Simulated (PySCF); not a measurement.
**Electric field gradients and quadrupole coupling constants**

W(NH3)(CO)5, C5H3NO5W (singlet state).
Cartesian coordinates in Å at the PBE0-D3(BJ)/def2-SVP level; atoms count from 1:
```
atom  x, y, z in Å
W1     0.001   -0.003   -0.323
N2    -0.010   -0.010    2.021
H3    -0.745   -0.609    2.393
H4    -0.163    0.918    2.413
H5     0.869   -0.351    2.409
C6     0.007   -0.009   -2.316
O7     0.011   -0.013   -3.468
C8     2.061    0.003   -0.352
O9     3.207    0.007   -0.406
C10   -2.058    0.001   -0.360
O11   -3.204    0.004   -0.419
C12    0.000    2.056   -0.367
O13   -0.001    3.201   -0.429
C14   -0.001   -2.063   -0.348
O15   -0.007   -3.209   -0.404
```

Field gradients from the PBE0/pcSseg-1 (def2-TZVP on W) density (PySCF, non-relativistic but for the core potentials past Kr), principal values in atomic units, ordered |Vxx| ≤ |Vyy| ≤ |Vzz|:

```
atom     Vxx     Vyy      Vzz
  N2  0.3047  0.3058  -0.6105
  O7  0.0373  0.0377  -0.0750
  O9  0.0877  0.1399  -0.2276
 O11  0.0840  0.1428  -0.2268
 O13  0.0875  0.1399  -0.2274
 O15  0.0837  0.1436  -0.2272
```

Question: Find the asymmetry η = (Vxx − Vyy)/Vzz and the couplings χ = eQV/h (234.96 MHz × Q in barn × V in au), with Q(14N) = 0.02044 b, Q(17O) = −0.0256 b.

Answer: 
```
atom                   environment  nucleus     η  χzz (MHz)  χxx (MHz)  χyy (MHz)
  N2  nitrogen bonded to W and 3 H      14N  0.00     -2.932      1.463      1.469
  O7            oxygen bonded to C      17O  0.01      0.451     -0.224     -0.227
  O9            oxygen bonded to C      17O  0.23      1.369     -0.527     -0.842
 O11            oxygen bonded to C      17O  0.26      1.364     -0.505     -0.859
 O13            oxygen bonded to C      17O  0.23      1.368     -0.526     -0.842
 O15            oxygen bonded to C      17O  0.26      1.367     -0.503     -0.863
```

The gradient is axial or nearly so (η below 0.05) at N2 and O7. The tensor is traceless: Vxx + Vyy + Vzz = 0.

Question: What is Vzz at O15 in SI units (1 au = 9.71736 × 10²¹ V/m²)?

Answer: -0.2272 au = -2.208 × 10²¹ V/m².

Question: What couplings would deuterons (Q(2H) = 0.00286 b) have in place of the hydrogens, at this geometry?

Answer: 
| atom | bonded to | bond length (Å) | Vzz (au) | η | χzz (kHz) |
| --- | --- | --- | --- | --- | --- |
| H3 | N2 | 1.020 | 0.3762 | 0.10 | 253 |
| H4 | N2 | 1.019 | 0.3772 | 0.10 | 253 |
| H5 | N2 | 1.019 | 0.3767 | 0.10 | 253 |

Geometry: PBE0-D3(BJ)/def2-SVP; no solvent, vibrations or thermal averaging. Atoms past krypton carry effective core potentials; spin–orbit coupling is left out. These gradients aren't converged with respect to the basis.

Cost: the PBE0/pcSseg-1 W:def2-TZVP NMR shielding run behind this (15 atoms in its input) took 78 s on one thread of Arm Neoverse V1, with a peak memory of 1.3 GiB. The host was shared, so the time is rough.
